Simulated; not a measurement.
Neutral seaborgium inside a hard spherical wall (all orbitals vanish at R), configuration held at [Rn] 5f14 6d4 7s2 and not refilled when levels cross. Method: scalar-relativistic Kohn-Sham, LDA (Slater exchange, VWN5 correlation), spin-polarised, spherical densities, finite nucleus; open shells are filled with parallel spins first (spin-orbit coupling, left out, can overturn this in heavy ions); Fermi nuclear charge, rms radius 5.97 fm (estimated from 0.836 A^(1/3) + 0.57 fm); computed with a radial shooting solver on a logarithmic mesh with Libxc functionals. Eigenvalues in eV for spin up, with the zero of energy where the potential of the charges vanishes at infinity; a dash marks a level that is unbound or too diffuse for the functional's potential to be trusted. A positive occupied level is held by the wall or, in an anion where self-interaction has pushed it up, behind a barrier. The pressure on the wall is -dE/dV.

| R (bohr) | E (hartree) | kinetic (hartree) | e(6p) | e(5f) | e(7s) | e(6d) | e(7p, empty) | e(7d, empty) | pressure (GPa) |
|---|---|---|---|---|---|---|---|---|---|
| free | -40435.4022 | 51203.382 | -40.958 | -29.700 | -7.599 | -4.523 | -1.486 | - | 0 |
| 15 | -40435.4022 | 51203.382 | -40.958 | -29.699 | -7.598 | -4.523 | -1.482 | 1.347 | < 0.0001 |
| 10 | -40435.4020 | 51203.385 | -40.934 | -29.675 | -7.580 | -4.501 | -1.365 | 2.885 | 0.00831 |
| 8 | -40435.3987 | 51203.417 | -40.763 | -29.499 | -7.449 | -4.352 | -0.943 | 4.938 | 0.166 |
| 7 | -40435.3894 | 51203.492 | -40.437 | -29.159 | -7.186 | -4.065 | -0.299 | 7.075 | 0.780 |
| 6 | -40435.3561 | 51203.720 | -39.626 | -28.305 | -6.474 | -3.340 | 1.196 | 11.001 | 3.85 |
| 3.5 | -40434.0347 | 51209.828 | -29.478 | -16.973 | 8.606 | 7.911 | 26.771 | 55.127 | 397 |
| 3 | -40432.3459 | 51217.068 | -22.736 | -9.260 | 23.444 | 17.010 | 49.359 | 87.063 | 1360 |
| 2 | -40412.4252 | 51296.792 | 26.122 | 38.262 | 148.65 | 85.667 | 213.27 | 288.64 | 32300 |

Cost: 9 timed runs behind this took 0.42 to 0.5 s of wall time each (median 0.45 s), on one thread (processor not recorded).
